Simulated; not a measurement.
Reactions of C3H6Ge (`C=C=[CH][GeH3]`).

Gas-phase electronic energies from the program, PBE0-D4/def2-TZVP geometries. CCSD(T)/CBS is the MP2 limit (def2-TZVPP, def2-QZVPP) plus CCSD(T) − MP2 in def2-TZVPP, frozen cores. This one scheme is used for every species, atoms too. Open shells (•) are unrestricted, without spin–orbit coupling. Spin–orbit coupling would lower the free atoms: a little for C; clearly for Ge. Bonds to Ge are less sure, by a few kJ/mol each and by 10 to 20 or more in all where they break to atoms, as the def2 sets lack core-valence functions. Scalar relativity is left out up to krypton. One conformer a species, not always the lowest.

```
                                                                                              reaction  CCSD/CBS(def2) (kJ/mol)
`C=C=[CH][GeH3]` + `[GeH3][GeH2][GeH2][GeH2][GeH3]` → `[GeH3][GeH2][GeH2][GeH2][GeH2][GeH3]` + `C=C=C`                      -42
                                `C=C=[CH][GeH3]` + `[SiH3][SiH2]S` → `[SiH3][SiH2][S][GeH3]` + `C=C=C`                      -53
                                                             `C=C=[CH][GeH3]` + HCl → `C=C=CCl` + GeH₄                       71
                                                     `C=C=[CH][GeH3]` + CH₃OH → `C[O][GeH3]` + `C=C=C`                      -22
                                                `C=C=[CH][GeH3]` + `N=C=O` → `O=C=[N][GeH3]` + `C=C=C`                      -45
                                                                  `C=C=[CH][GeH3]` → 3 C• + Ge• + 6 H•                     3649
                                                  `C=C=[CH][GeH3]` + `OPO` → `O[P](O)[GeH3]` + `C=C=C`                       -2
                                                                   `C=C=[CH][GeH3]` → `[GeH3][C]1=CC1`                       81
                                                `C=C=[CH][GeH3]` + `CNCS` → `CN[CH2][GeH3]` + `C=C=CS`                       19
                                                                 `C=C=[CH][GeH3]` → `C=C=C` + `[GeH2]`                      163
```

Problem. Give the CCSD(T)/CBS values in the same order. (An estimate is asked.)

Solution. The calculation gave: -43, -53, 70, -21, -42, 3707, -3, 81, 18, 169 kJ/mol.

Largest T1 diagnostic: 0.018, for `N=C=O`.

Wall times of runs on species here (2 to 20 atoms): PBE0-D4/def2-TZVPP single point (20 runs), 0.2 to 5.5 s each on 2 to 11 threads, plus one NVIDIA H100 GPU for 2 of the runs; PBE0-D4/def2-TZVP relaxation (20 runs), 0.65 to 53 s each on 2 to 11 threads, plus one NVIDIA H100 GPU for 2 of the runs; CCSD(T)/def2-QZVPP single point (7 runs), 0.95 s to 1.9 min each on 2 to 4 threads, plus one NVIDIA H100 GPU for one of the runs; PBE0-D4/def2-TZVP vibrational analysis (14 runs), 1.5 s to 2.5 min each on 2 to 4 threads. They ran on various AMD EPYC and Arm Neoverse processors (where recorded). Some hosts and some GPUs were shared, and the program was a development build.
